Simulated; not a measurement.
All-electron atom: Ru2+ in [Kr] 4d6.

All-electron calculation, Dirac Kohn-Sham, PBEsol, spin-unpolarised, spherical densities, finite nucleus; open shells fill j = l - 1/2 first; Fermi nuclear charge, rms radius 4.4809 fm. Program: a radial shooting solver on a logarithmic mesh with Libxc functionals.

Energy parts (hartree):
part                        energy
total                  -4528.23056
kinetic                 4711.72007
electron-nucleus      -10926.35413
Hartree                 1817.14608
exchange-correlation    -130.74257

Orbitals (lengths in bohr, moments of r in powers of bohr; r(90%) holds 90 % of the orbital's charge):
orbital	occ.	eigenvalue (hartree)	r(90%)	<r^4>
1s1/2	2	-805.9991	0.0600	5.918e-06
2s1/2	2	-116.5034	0.225	0.001076
2p1/2	2	-107.7277	0.202	0.0007087
2p3/2	4	-102.9209	0.209	0.0008024
3s1/2	2	-21.11810	0.595	0.05329
3p1/2	2	-17.71352	0.598	0.05410
3p3/2	4	-16.89770	0.613	0.05989
3d3/2	4	-10.86539	0.609	0.05858
3d5/2	6	-10.70638	0.614	0.06052
4s1/2	2	-3.53798	1.48	2.066
4p1/2	2	-2.52075	1.63	3.037
4p3/2	4	-2.39463	1.67	3.387
4d3/2	4	-0.89240	2.39	14.21
4d5/2	2	-0.87868	2.42	14.82
5s1/2	0	-0.69672	3.97	106.0
5p1/2	0	-0.49752	4.75	216.2
5p3/2	0	-0.48441	4.86	235.7

The highest occupied level is 4d5/2 at -23.910 eV. Summed over all electrons, <r^2> = 31.03 bohr^2, which gives a Langevin (diamagnetic) susceptibility term of -24.6 x 10^-6 cm^3/mol.

Run time: the run behind this took 0.1 s on one thread (processor not recorded).
